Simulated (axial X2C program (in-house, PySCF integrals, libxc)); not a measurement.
# FrSi: cheaper levels and CCSD(T), with spin–orbit coupling

All values were computed with an in-house relativistic program for diatomic molecules. Two-component (2c) means X2C with spin–orbit coupling and atomic mean-field two-electron Coulomb and Gaunt terms. Basis: Fr dyall-cv3z [16s18p12d6f1g], Si dyall-v3z [8s7p2d1f] (cores contracted in-house); Gaussian nuclei, density fitting, unrestricted open shells. Masses: Fr 223.020 u, Si 27.977 u.

State: Ω = 3/2 (⟨Sz⟩ = 1.50, ⟨Lz⟩ = 0.00 at HF); fragments Fr + Si.

| level | Re (Å) | ωe (cm⁻¹) | De (eV) |
| --- | --- | --- | --- |
| PBE0 | 3.315 | 158.6 | 1.65 |
| HF | 3.487 | 147.4 | 1.13 |
| MP2 | 3.352 | 161.1 | 1.54 |
| CCSD | 3.376 | 158.4 | 1.46 |
| PW91 | 3.317 | 153.3 | 1.68 |

Correlated methods: 13 electrons correlated (number of frozen shells: Fr 5 s, 4 p, 3 d, 1 f; Si 2 s, 1 p), 267 virtual spin orbitals or spinors in MP2, 90 natural virtuals in coupled cluster.

CCSD(T), same Hamiltonian and basis:

Re = 3.364 Å, ωe = 159.5 cm⁻¹, De = 1.48 eV; T1 = 0.008 (Lee–Taylor normalisation).

Q: Give the differences from CCSD(T) in the columns below.

A: 

| level | ΔRe (Å) | Δωe (cm⁻¹) | ΔDe (eV) |
| --- | --- | --- | --- |
| PBE0 | -0.049 | -0.9 | 0.17 |
| HF | 0.123 | -12.1 | -0.35 |
| MP2 | -0.012 | 1.6 | 0.06 |
| CCSD | 0.012 | -1.1 | -0.02 |
| PW91 | -0.047 | -6.2 | 0.20 |

The state is a single determinant with fixed occupations, the lowest that a limited PBE0 search found. Dissociation energies refer to the lowest single-determinant-based atoms at the same level and basis. Density functionals use the spin component along the axis (collinear). Coupled cluster ran in a truncated set of natural virtual spinors; the MP2 energy of the rest was added. (T) has no such correction and the atoms are truncated less, which lowers De at CCSD(T) by a hundredth of an eV or more. The 2c atoms are single determinants rather than J levels; their spin–orbit lowering is only partly caught, and De is too large by that part. This holds for PBE0, MP2, CCSD, PW91, CCSD(T). Other states lie close and PBE0, whose exact exchange favours high spin, may order them wrongly; the determinant shown need not be the ground state. The nearest other 2c determinant of the search, Ω = 1/2, lies 0.43 eV up at the distance of the search. The functionals have no current-density term, which raises determinants with orbital currents, atoms included. With several unpaired electrons one determinant need not be a pure state. This is the top spin component of a Σ state; components of lower Ω are not single determinants and can lie lower.

Time and hardware: 5 timed runs behind this (inputs of 2 atoms) needed 5.2 to 53 s of wall time each (median 18 s), on one thread of Arm Neoverse V1. The hosts were shared with other jobs.
